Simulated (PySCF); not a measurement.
PySCF input file for C4H7FSi, SMILES F[C@]1([SiH3])C=CC1, PBE/def2-TZVP. Coordinates come from a PBE0-D3(BJ)/def2-SVP optimisation. The structure was generated by enumeration; whether it is a known compound was not checked.

```python
import numpy as np
from pyscf import gto, scf, dft, lo
from pyscf.data import radii
from pyscf.prop.polarizability import rks as pol

mol = gto.M(
    atom='''
    F     0.86725937   -1.36562931   -0.56893605
    C     0.08097777   -0.31850831   -0.11379124
    Si    1.25334892    1.05433409    0.51133436
    C    -1.04782830   -0.69414744    0.80830403
    C    -1.98554200   -0.17290093    0.00035457
    C    -1.02277314    0.14842420   -1.11422429
    H     0.44254951    2.24829895    0.89823967
    H     2.20706232    1.42548377   -0.57570971
    H     2.01780961    0.56010660    1.69455878
    H    -1.05919809   -1.15142465    1.80061843
    H    -3.05673598    0.01346378    0.11654940
    H    -1.07162496   -0.53285823   -1.97733636
    H    -0.98108754    1.18971125   -1.47903547
    ''',
    basis='def2-TZVP',
    charge=0,
    spin=0,
    max_memory=1600,
    verbose=4,
)
mf = dft.RKS(mol, xc='pbe').density_fit(auxbasis='def2-universal-jkfit')
mf.grids.level = 3
mf.conv_tol = 1e-10
mf.max_cycle = 100
mf.kernel()
mf.analyze()

# [left out here: the lines that compute and print the populations, bond orders and multipoles]
```

Output:

```
PySCF version 2.14.0

[INPUT] verbose = 4
[INPUT] num. atoms = 13
[INPUT] num. electrons = 54
[INPUT] charge = 0
[INPUT] spin (= nelec alpha-beta = 2S) = 0
[INPUT] symmetry False subgroup None
[INPUT] Mole.unit = angstrom
[INPUT] Symbol           X                Y                Z      unit          X                Y                Z       unit  Magmom
[INPUT]  1 F      0.867259370000  -1.365629310000  -0.568936050000 AA    1.638882688263  -2.580665383579  -1.075133316892 Bohr   0.0
[INPUT]  2 C      0.080977770000  -0.318508310000  -0.113791240000 AA    0.153025807478  -0.601893474298  -0.215034278975 Bohr   0.0
[INPUT]  3 Si     1.253348920000   1.054334090000   0.511334360000 AA    2.368486197319   1.992402673893   0.966281898480 Bohr   0.0
[INPUT]  4 C     -1.047828300000  -0.694147440000   0.808304030000 AA   -1.980108512569  -1.311748551668   1.527473242082 Bohr   0.0
[INPUT]  5 C     -1.985542000000  -0.172900930000   0.000354570000 AA   -3.752130588821  -0.326735404383   0.000670040192 Bohr   0.0
[INPUT]  6 C     -1.022773140000   0.148424200000  -1.114224290000 AA   -1.932761122161   0.280481088258  -2.105578749438 Bohr   0.0
[INPUT]  7 H      0.442549510000   2.248298950000   0.898239670000 AA    0.836297370460   4.248669261647   1.697426970520 Bohr   0.0
[INPUT]  8 H      2.207062320000   1.425483770000  -0.575709710000 AA    4.170743324647   2.693773920312  -1.087933679153 Bohr   0.0
[INPUT]  9 H      2.017809610000   0.560106600000   1.694558780000 AA    3.813107534415   1.058448074561   3.202251996177 Bohr   0.0
[INPUT] 10 H     -1.059198090000  -1.151424650000   1.800618430000 AA   -2.001594301762  -2.175877241573   3.402675687544 Bohr   0.0
[INPUT] 11 H     -3.056735980000   0.013463780000   0.116549400000 AA   -5.776393837304   0.025442856801   0.220246445982 Bohr   0.0
[INPUT] 12 H     -1.071624960000  -0.532858230000  -1.977336360000 AA   -2.025077682648  -1.006956117920  -3.736624176544 Bohr   0.0
[INPUT] 13 H     -0.981087540000   1.189711250000  -1.479035470000 AA   -1.853986754823   2.248228429814  -2.794971966817 Bohr   0.0

nuclear repulsion = 288.771993951678
number of shells = 96
number of NR pGTOs = 349
number of NR cGTOs = 234
basis = def2-TZVP
ecp = {}


******** <class 'pyscf.df.df_jk.DFRKS'> ********
method = DFRKS
initial guess = minao
damping factor = 0
level_shift factor = 0
DIIS = <class 'pyscf.scf.diis.CDIIS'>
diis_start_cycle = 1
diis_space = 8
diis_damp = 0
SCF conv_tol = 1e-10
SCF conv_tol_grad = None
SCF max_cycles = 100
direct_scf = False
XC library pyscf.dft.libxc version 7.1.2
    S. Lehtola, C. Steigemann, M. J. T. Oliveira, and M. A. L. Marques,  SoftwareX 7, 1–5 (2018)
XC functionals = pbe
    J. P. Perdew, K. Burke, and M. Ernzerhof,  Phys. Rev. Lett. 77, 3865 (1996)
    J. P. Perdew, K. Burke, and M. Ernzerhof,  Phys. Rev. Lett. 78, 1396 (1997)
    J. P. Perdew, K. Burke, and M. Ernzerhof,  Phys. Rev. Lett. 77, 3865 (1996)
    J. P. Perdew, K. Burke, and M. Ernzerhof,  Phys. Rev. Lett. 78, 1396 (1997)
radial grids:
    Treutler-Ahlrichs [JCP 102, 346 (1995); DOI:10.1063/1.469408] (M4) radial grids

becke partition: Becke, JCP 88, 2547 (1988); DOI:10.1063/1.454033
pruning grids: <function nwchem_prune>
grids dens level: 3
symmetrized grids: False
atomic radii adjust function: <function treutler_atomic_radii_adjust>
small_rho_cutoff = 0
Set gradient conv threshold to 1e-05
Initial guess from minao.
tot grids = 158576
init E= -545.974114876748
  HOMO = -0.299185957067779  LUMO = -0.106023002126335  gap/eV = 5.25623
cycle= 1 E= -545.479751092437  delta_E= 0.494  |g|= 0.586  |ddm|= 2.96
  HOMO = -0.165001392403408  LUMO = -0.00488048710241123  gap/eV = 4.35711
cycle= 2 E= -545.359823341433  delta_E= 0.12  |g|=    1  |ddm|= 2.66
  HOMO = -0.232058199357198  LUMO = -0.0499779147842593  gap/eV = 4.95466
cycle= 3 E= -545.546708013248  delta_E= -0.187  |g|= 0.125  |ddm|= 2.09
  HOMO = -0.24043682562464  LUMO = -0.05884229680436  gap/eV = 4.94144
cycle= 4 E= -545.548517809471  delta_E= -0.00181  |g|= 0.0723  |ddm|= 0.167
  HOMO = -0.237006753397433  LUMO = -0.0538516629008403  gap/eV = 4.98390
cycle= 5 E= -545.549606943263  delta_E= -0.00109  |g|= 0.013  |ddm|= 0.0765
  HOMO = -0.23709815481583  LUMO = -0.0541954489753311  gap/eV = 4.97704
cycle= 6 E= -545.549625163439  delta_E= -1.82e-05  |g|= 0.0106  |ddm|= 0.0173
  HOMO = -0.237198988208795  LUMO = -0.0542969199933544  gap/eV = 4.97702
cycle= 7 E= -545.549653665985  delta_E= -2.85e-05  |g|= 0.002  |ddm|= 0.00863
  HOMO = -0.237176926041728  LUMO = -0.0542815637327916  gap/eV = 4.97684
cycle= 8 E= -545.549654601592  delta_E= -9.36e-07  |g|= 0.000377  |ddm|= 0.00226
  HOMO = -0.237196298672205  LUMO = -0.0542862719971352  gap/eV = 4.97724
cycle= 9 E= -545.54965462741  delta_E= -2.58e-08  |g|= 0.000196  |ddm|= 0.000568
  HOMO = -0.237184858872841  LUMO = -0.0542809554474861  gap/eV = 4.97707
cycle= 10 E= -545.54965463686  delta_E= -9.45e-09  |g|= 3.1e-05  |ddm|= 0.000274
[...]
pop of  2 Si 4py          0.00895
pop of  2 Si 4pz          0.00786
pop of  2 Si 5px          0.00070
pop of  2 Si 5py          0.00081
pop of  2 Si 5pz          0.00059
pop of  2 Si 6px          0.00009
pop of  2 Si 6py          0.00008
pop of  2 Si 6pz          0.00008
pop of  2 Si 3dxy         0.00706
pop of  2 Si 3dyz         0.00316
pop of  2 Si 3dz^2        0.00362
pop of  2 Si 3dxz         0.00755
pop of  2 Si 3dx2-y2      0.00181
pop of  2 Si 4dxy         0.00162
pop of  2 Si 4dyz         0.00120
pop of  2 Si 4dz^2        0.00087
pop of  2 Si 4dxz         0.00244
pop of  2 Si 4dx2-y2      0.00120
pop of  2 Si 4f-3         0.00018
pop of  2 Si 4f-2         0.00078
pop of  2 Si 4f-1         0.00014
pop of  2 Si 4f+0         0.00008
pop of  2 Si 4f+1         0.00064
pop of  2 Si 4f+2         0.00032
pop of  2 Si 4f+3         0.00054
pop of  3 C 1s            1.99985
pop of  3 C 2s            1.01843
pop of  3 C 3s            0.00330
pop of  3 C 4s            0.00055
pop of  3 C 5s            0.00008
pop of  3 C 2px           1.01732
pop of  3 C 2py           1.02269
pop of  3 C 2pz           1.06139
pop of  3 C 3px           0.00470
pop of  3 C 3py           0.00387
pop of  3 C 3pz           0.00359
pop of  3 C 4px           0.00072
pop of  3 C 4py           0.00050
pop of  3 C 4pz           0.00074
pop of  3 C 3dxy          0.00087
pop of  3 C 3dyz          0.00180
pop of  3 C 3dz^2         0.00114
pop of  3 C 3dxz          0.00127
pop of  3 C 3dx2-y2       0.00099
pop of  3 C 4dxy          0.00016
pop of  3 C 4dyz          0.00022
pop of  3 C 4dz^2         0.00026
pop of  3 C 4dxz          0.00018
pop of  3 C 4dx2-y2       0.00031
pop of  3 C 4f-3          0.00021
pop of  3 C 4f-2          0.00022
pop of  3 C 4f-1          0.00111
pop of  3 C 4f+0          0.00049
pop of  3 C 4f+1          0.00005
pop of  3 C 4f+2          0.00043
pop of  3 C 4f+3          0.00009
pop of  4 C 1s            1.99985
pop of  4 C 2s            1.01500
pop of  4 C 3s            0.00332
pop of  4 C 4s            0.00035
pop of  4 C 5s            0.00006
pop of  4 C 2px           1.06538
pop of  4 C 2py           0.97949
pop of  4 C 2pz           1.01700
pop of  4 C 3px           0.00327
pop of  4 C 3py           0.00356
pop of  4 C 3pz           0.00439
pop of  4 C 4px           0.00066
pop of  4 C 4py           0.00057
pop of  4 C 4pz           0.00054
pop of  4 C 3dxy          0.00110
pop of  4 C 3dyz          0.00084
pop of  4 C 3dz^2         0.00045
pop of  4 C 3dxz          0.00150
pop of  4 C 3dx2-y2       0.00196
pop of  4 C 4dxy          0.00006
pop of  4 C 4dyz          0.00024
pop of  4 C 4dz^2         0.00032
pop of  4 C 4dxz          0.00011
pop of  4 C 4dx2-y2       0.00024
pop of  4 C 4f-3          0.00047
pop of  4 C 4f-2          0.00038
pop of  4 C 4f-1          0.00012
pop of  4 C 4f+0          0.00006
pop of  4 C 4f+1          0.00048
pop of  4 C 4f+2          0.00019
pop of  4 C 4f+3          0.00078
pop of  5 C 1s            1.99985
pop of  5 C 2s            1.02737
pop of  5 C 3s            0.00238
pop of  5 C 4s            0.00098
pop of  5 C 5s            0.00006
pop of  5 C 2px           1.01395
pop of  5 C 2py           1.12138
pop of  5 C 2pz           1.03991
pop of  5 C 3px           0.00245
pop of  5 C 3py           0.00266
pop of  5 C 3pz           0.00340
pop of  5 C 4px           0.00046
pop of  5 C 4py           0.00064
pop of  5 C 4pz           0.00034
pop of  5 C 3dxy          0.00059
pop of  5 C 3dyz          0.00128
pop of  5 C 3dz^2         0.00139
pop of  5 C 3dxz          0.00108
pop of  5 C 3dx2-y2       0.00126
pop of  5 C 4dxy          0.00018
pop of  5 C 4dyz          0.00030
pop of  5 C 4dz^2         0.00018
pop of  5 C 4dxz          0.00014
pop of  5 C 4dx2-y2       0.00041
pop of  5 C 4f-3          0.00027
pop of  5 C 4f-2          0.00003
pop of  5 C 4f-1          0.00061
pop of  5 C 4f+0          0.00014
pop of  5 C 4f+1          0.00009
pop of  5 C 4f+2          0.00088
pop of  5 C 4f+3          0.00002
pop of  6 H 1s            1.07091
pop of  6 H 2s            0.00300
pop of  6 H 3s            0.00066
pop of  6 H 2px           0.00104
pop of  6 H 2py           0.00206
pop of  6 H 2pz           0.00023
pop of  7 H 1s            1.06614
pop of  7 H 2s            0.00344
pop of  7 H 3s            0.00057
pop of  7 H 2px           0.00131
pop of  7 H 2py           0.00019
pop of  7 H 2pz           0.00181
pop of  8 H 1s            1.06610
pop of  8 H 2s            0.00335
pop of  8 H 3s            0.00048
pop of  8 H 2px           0.00085
pop of  8 H 2py           0.00042
pop of  8 H 2pz           0.00198
pop of  9 H 1s            0.86732
pop of  9 H 2s            0.00489
pop of  9 H 3s            0.00294
pop of  9 H 2px           0.00005
pop of  9 H 2py           0.00025
pop of  9 H 2pz           0.00068
pop of  10 H 1s           0.86877
pop of  10 H 2s           0.00496
pop of  10 H 3s           0.00290
pop of  10 H 2px          0.00076
pop of  10 H 2py          0.00013
pop of  10 H 2pz          0.00010
pop of  11 H 1s           0.85888
pop of  11 H 2s           0.00479
pop of  11 H 3s           0.00274
pop of  11 H 2px          0.00015
pop of  11 H 2py          0.00032
pop of  11 H 2pz          0.00040
pop of  12 H 1s           0.88197
pop of  12 H 2s           0.00383
pop of  12 H 3s           0.00246
pop of  12 H 2px          0.00012
pop of  12 H 2py          0.00056
pop of  12 H 2pz          0.00018
 [note: PySCF takes these on meta-Lowdin orbitals]
 ** Mulliken atomic charges  **
charge of    0F =     -0.30054
charge of    1C =      0.10385
charge of    2Si =      0.40637
charge of    3C =     -0.14752
charge of    4C =     -0.10273
charge of    5C =     -0.22469
charge of    6H =     -0.07790
charge of    7H =     -0.07346
charge of    8H =     -0.07319
charge of    9H =      0.12387
charge of   10H =      0.12236
charge of   11H =      0.13270
charge of   12H =      0.11087
Dipole moment(X, Y, Z, Debye): -1.44619,  0.85323,  0.21252
Mulliken charges [-0.1989  0.2533  0.0708 -0.1957 -0.1426 -0.1622 -0.0228 -0.0175 -0.0178
  0.1122  0.1138  0.1046  0.1029] spin [0. 0. 0. 0. 0. 0. 0. 0. 0. 0. 0. 0. 0.]
lowdin charges [ 0.1416 -0.4517  0.2894 -0.1214 -0.1192 -0.197  -0.0245 -0.0266 -0.0272
  0.1308  0.1272  0.1451  0.1334] spin [0. 0. 0. 0. 0. 0. 0. 0. 0. 0. 0. 0. 0.]
meta_lowdin charges [-0.3005  0.1038  0.4064 -0.1475 -0.1027 -0.2247 -0.0779 -0.0735 -0.0732
  0.1239  0.1224  0.1327  0.1109] spin [0. 0. 0. 0. 0. 0. 0. 0. 0. 0. 0. 0. 0.]
IAO charges [-0.3085  0.0614  0.5387 -0.1748 -0.13   -0.2828 -0.108  -0.1009 -0.1001
  0.1525  0.1511  0.1625  0.1389] spin [0. 0. 0. 0. 0. 0. 0. 0. 0. 0. 0. 0. 0.]
bond order F1-C2: Mayer 1.020, Wiberg (Lowdin) 1.615
bond order F1-Si3: Mayer 0.034, Wiberg (Lowdin) 0.131
bond order C2-Si3: Mayer 0.967, Wiberg (Lowdin) 1.029
bond order C2-C4: Mayer 0.965, Wiberg (Lowdin) 1.158
bond order Si3-C4: Mayer 0.029, Wiberg (Lowdin) 0.147
bond order C2-C5: Mayer 0.043, Wiberg (Lowdin) 0.426
bond order C4-C5: Mayer 1.763, Wiberg (Lowdin) 1.935
bond order C2-C6: Mayer 0.977, Wiberg (Lowdin) 1.074
bond order Si3-C6: Mayer 0.035, Wiberg (Lowdin) 0.138
bond order C4-C6: Mayer 0.025, Wiberg (Lowdin) 0.395
bond order C5-C6: Mayer 1.046, Wiberg (Lowdin) 1.197
bond order Si3-H7: Mayer 0.935, Wiberg (Lowdin) 0.944
bond order Si3-H8: Mayer 0.944, Wiberg (Lowdin) 0.948
bond order Si3-H9: Mayer 0.949, Wiberg (Lowdin) 0.950
bond order C4-H10: Mayer 0.968, Wiberg (Lowdin) 0.867
bond order C5-H11: Mayer 0.951, Wiberg (Lowdin) 0.872
bond order C6-H12: Mayer 0.891, Wiberg (Lowdin) 0.843
bond order C6-H13: Mayer 0.914, Wiberg (Lowdin) 0.859
dipole / D [-1.4462  0.8532  0.2125] traceless quadrupole (Buckingham) / D A [[ 1.5704  1.2405  1.0731]
 [ 1.2405 -3.5428 -2.7267]
 [ 1.0731 -2.7267  1.9724]]
ESP charges [-0.2412  0.4443 -0.0167 -0.3666 -0.012  -0.334  -0.0155 -0.0162 -0.0055
  0.1878  0.1162  0.1384  0.121 ]
Isotropic polarizability 74.0596168653
Polarizability anisotropy 17.1776974949
```

Self-consistency was reached.
